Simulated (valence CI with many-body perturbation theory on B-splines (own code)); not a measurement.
## E1 line list for Rn⁵⁴⁺

Computed by relativistic CI+MBPT: four valence electrons over a frozen Dirac-Fock core [Ar] 3d10, radial functions for each j: 11 s, 11 p, 10 d, 8 f, 5 g, 2 h, with the one-electron correlation potential Σ1 (screened to all orders), the two-electron term Σ2, the three-electron term Σ3, Breit, model QED; selected single and double excitations, second order for the rest, scaled by the run's own slope (own B-spline code, finite nucleus).

No measured spectrum was set against this ion. As an estimate, large intervals hold to a few tenths of a per cent, small ones and those within an open d or f shell to about a per cent. Among the levels kept, up to 430 cm⁻¹ of a level comes from second order outside the variational space, and about a tenth of that is noise between levels of different J, which matters for small intervals.

Lines 201 to 250 of 583 in falling wavelength, among levels below 1071.6 eV, chosen from the strongest by gf and those to the six lowest levels. Wavelengths and rates use the calculated energies. Electric multipoles are in the length gauge, E1 and E2 with the static RPA response of the core. Weak lines are less certain than strong ones. Lines between different terms over intervals too small for the method are left out, as are lines whose strength nearly cancels. Where a level lies close to another of its J and parity, the split of strength between their lines is uncertain. The highest levels of a list are the least certain.

Levels are named by their leading jj configuration (3d3/2^4 stands for four electrons in 3d with j = 3/2), which in mixed levels can hold well under half, so a name can repeat and another be missing. Letters in brackets count levels of one name in rising energy.

| λ vac (nm) | Upper | Lower | A (s⁻¹) | S (a.u.) |
| --- | --- | --- | --- | --- |
| 4.913 | (4s^2 4d3/2 4d5/2) J=1 | (4s^2 4p3/2 4d3/2) J=1 | 3.03e+11 | 5.32e-02 |
| 4.909 | (4s 4p1/2 4d3/2 4d5/2) J=2 [a] | (4s 4p1/2 4p3/2 4d3/2) J=1 [a] | 2.12e+11 | 6.20e-02 |
| 4.906 | (4s^2 4p1/2 4d5/2) J=2 | (4s^2 4p1/2 4p3/2) J=1 | 5.55e+11 | 1.62e-01 |
| 4.905 | (4s 4p1/2 4p3/2 4d5/2) J=2 [b] | (4s 4p1/2 4p3/2^2) J=3 | 1.43e+11 | 4.16e-02 |
| 4.904 | (4s 4p1/2 4d5/2^2) J=4 [b] | (4s 4p1/2 4p3/2 4d5/2) J=4 [c] | 2.05e+11 | 1.08e-01 |
| 4.903 | (4s 4p1/2 4d3/2 4d5/2) J=3 [d] | (4s 4p1/2 4p3/2 4d3/2) J=2 [c] | 6.52e+10 | 2.66e-02 |
| 4.902 | (4s^2 4p1/2 4f5/2) J=2 | (4s^2 4p1/2 4d3/2) J=1 | 2.28e+11 | 6.61e-02 |
| 4.894 | (4s^2 4p3/2 4d5/2) J=1 | (4s^2 4p3/2^2) J=0 | 6.61e+11 | 1.15e-01 |
| 4.891 | (4s 4p1/2 4p3/2 4d5/2) J=3 [d] | (4s 4p1/2 4p3/2^2) J=2 [b] | 8.84e+11 | 3.57e-01 |
| 4.887 | (4s 4p1/2 4d3/2 4d5/2) J=2 [d] | (4s 4p1/2 4p3/2 4d3/2) J=1 [c] | 1.06e+11 | 3.06e-02 |
| 4.885 | (4p1/2^2 4p3/2 4d5/2) J=3 | (4p1/2^2 4p3/2^2) J=2 | 8.92e+11 | 3.59e-01 |
| 4.884 | (4s 4p1/2 4p3/2 4d5/2) J=2 [c] | (4s 4p1/2 4p3/2^2) J=1 [a] | 3.68e+11 | 1.06e-01 |
| 4.875 | (4s 4p1/2 4d5/2^2) J=4 [a] | (4s 4p1/2 4p3/2 4d5/2) J=3 [a] | 3.88e+11 | 2.00e-01 |
| 4.874 | (4s 4p1/2 4p3/2 4d5/2) J=2 [d] | (4s 4p1/2 4p3/2^2) J=1 [b] | 7.61e+11 | 2.17e-01 |
| 4.874 | (4s 4p1/2 4p3/2 4d5/2) J=1 [b] | (4s 4p1/2 4p3/2^2) J=0 | 3.92e+11 | 6.72e-02 |
| 4.865 | (4s 4p1/2 4p3/2 4f7/2) J=2 [c] | (4s 4p1/2 4p3/2 4d5/2) J=2 [a] | 3.15e+11 | 8.95e-02 |
| 4.865 | (4s 4p1/2 4p3/2 4f7/2) J=4 [a] | (4s 4p1/2 4p3/2 4d3/2) J=3 [b] | 1.24e+11 | 6.36e-02 |
| 4.865 | (4s 4p1/2 4d3/2 4d5/2) J=1 [a] | (4s 4p1/2 4p3/2 4d3/2) J=1 [a] | 3.29e+11 | 5.60e-02 |
| 4.862 | (4s 4p1/2 4p3/2 4d5/2) J=3 [a] | (4s 4p1/2 4p3/2^2) J=2 [a] | 4.36e+11 | 1.73e-01 |
| 4.861 | (4s 4p1/2 4d5/2^2) J=3 | (4s 4p1/2 4p3/2 4d5/2) J=2 [b] | 6.77e+10 | 2.69e-02 |
| 4.861 | (4s 4p1/2 4p3/2 4f5/2) J=1 [c] | (4s 4p1/2 4p3/2 4d3/2) J=0 [b] | 2.69e+11 | 4.58e-02 |
| 4.859 | (4s 4p1/2 4d3/2 4d5/2) J=1 [a] | (4s 4p1/2 4p3/2 4d3/2) J=0 [a] | 2.87e+11 | 4.88e-02 |
| 4.859 | (4s 4p1/2 4p3/2 4f5/2) J=2 [d] | (4s 4p1/2 4p3/2 4d3/2) J=1 [d] | 2.80e+11 | 7.92e-02 |
| 4.853 | (4s 4p1/2 4d5/2^2) J=3 | (4s 4p1/2 4p3/2 4d5/2) J=4 [b] | 6.65e+10 | 2.63e-02 |
| 4.842 | (4s 4p3/2^2 4d5/2) J=2 [a] | (4s 4p3/2^3) J=2 | 6.64e+11 | 1.86e-01 |
| 4.841 | (4s 4p1/2 4p3/2 4f7/2) J=3 [c] | (4s 4p1/2 4p3/2 4d3/2) J=2 [d] | 1.82e+11 | 7.14e-02 |
| 4.840 | (4s 4p1/2 4p3/2 4d5/2) J=2 [d] | (4s 4p1/2 4p3/2^2) J=2 [b] | 1.50e+11 | 4.19e-02 |
| 4.831 | (4s 4p1/2 4d3/2 4d5/2) J=2 [d] | (4s 4p1/2 4p3/2 4d3/2) J=1 [b] | 1.37e+11 | 3.81e-02 |
| 4.813 | (4s 4p1/2 4p3/2 4f7/2) J=3 [a] | (4s 4p1/2 4p3/2 4d3/2) J=2 [c] | 1.77e+11 | 6.81e-02 |
| 4.807 | (4s 4p1/2 4d5/2^2) J=0 | (4s 4p1/2 4p3/2 4d5/2) J=1 [a] | 4.65e+11 | 2.55e-02 |
| 4.805 | (4s^2 4p3/2 4f5/2) J=3 | (4s^2 4p3/2 4d3/2) J=2 | 5.63e+11 | 2.16e-01 |
| 4.803 | (4s 4p1/2 4p3/2 4d5/2) J=2 [d] | (4s 4p1/2 4p3/2^2) J=1 [a] | 2.87e+11 | 7.85e-02 |
| 4.800 | (4s 4p1/2 4d5/2^2) J=3 | (4s 4p1/2 4p3/2 4d5/2) J=3 [b] | 1.37e+11 | 5.24e-02 |
| 4.792 | (4s 4p1/2 4d5/2^2) J=2 [b] | (4s 4p1/2 4p3/2 4d5/2) J=2 [b] | 2.33e+11 | 6.32e-02 |
| 4.789 | (4s 4p1/2 4p3/2 4f5/2) J=3 [b] | (4s 4p1/2 4p3/2 4d3/2) J=2 [c] | 1.83e+11 | 6.93e-02 |
| 4.783 | (4s 4p1/2 4p3/2 4f5/2) J=1 [b] | (4s 4p1/2 4p3/2 4d3/2) J=2 [c] | 1.79e+11 | 2.91e-02 |
| 4.781 | (4s^2 4p3/2 4f5/2) J=2 | (4s^2 4p3/2 4d3/2) J=1 | 4.03e+11 | 1.09e-01 |
| 4.763 | (4s 4p1/2 4p3/2 4d5/2) J=4 [c] | (4s 4p1/2 4p3/2^2) J=3 | 5.99e+11 | 2.88e-01 |
| 4.760 | (4s 4p3/2^2 4d5/2) J=2 [c] | (4s 4p3/2^3) J=1 | 1.55e+12 | 4.13e-01 |
| 4.758 | (4s 4p1/2 4p3/2 4f5/2) J=3 [b] | (4s 4p1/2 4p3/2 4d3/2) J=3 [b] | 6.24e+10 | 2.32e-02 |
| 4.758 | (4s 4p1/2 4p3/2 4d5/2) J=3 [b] | (4s 4p1/2 4p3/2^2) J=2 [a] | 3.61e+11 | 1.34e-01 |
| 4.753 | (4s^2 4p3/2 4d5/2) J=3 | (4s^2 4p3/2^2) J=2 | 1.28e+12 | 4.76e-01 |
| 4.751 | (4s 4p1/2^2 4d5/2) J=2 | (4s 4p1/2^2 4p3/2) J=2 | 9.09e+10 | 2.40e-02 |
| 4.751 | (4s^2 4p3/2 4f5/2) J=1 | (4s^2 4p3/2 4d3/2) J=0 | 1.72e+11 | 2.73e-02 |
| 4.746 | (4s 4p1/2 4p3/2 4f5/2) J=2 [b] | (4s 4p1/2 4p3/2 4d3/2) J=2 [c] | 2.62e+11 | 6.90e-02 |
| 4.738 | (4s 4p1/2 4p3/2 4f5/2) J=3 [d] | (4s 4p1/2 4p3/2 4d3/2) J=2 [d] | 5.94e+11 | 2.18e-01 |
| 4.736 | (4s 4p3/2^2 4d5/2) J=2 [b] | (4s 4p3/2^3) J=2 | 6.38e+11 | 1.67e-01 |
| 4.731 | (4s 4p1/2 4p3/2 4f5/2) J=2 [b] | (4s 4p1/2 4p3/2 4d3/2) J=1 [b] | 1.43e+11 | 3.74e-02 |
| 4.731 | (4s 4p1/2 4d3/2 4d5/2) J=3 [b] | (4s 4p1/2 4p3/2 4d3/2) J=3 [a] | 6.85e+10 | 2.51e-02 |
| 4.727 | (4s 4p1/2 4p3/2 4f7/2) J=4 [b] | (4s 4p1/2 4p3/2 4d3/2) J=3 [c] | 1.04e+11 | 4.86e-02 |

A run of the calculation behind this needed 2.9 min of wall time on one thread of Arm Neoverse V1. The host was shared, so the time is rough.
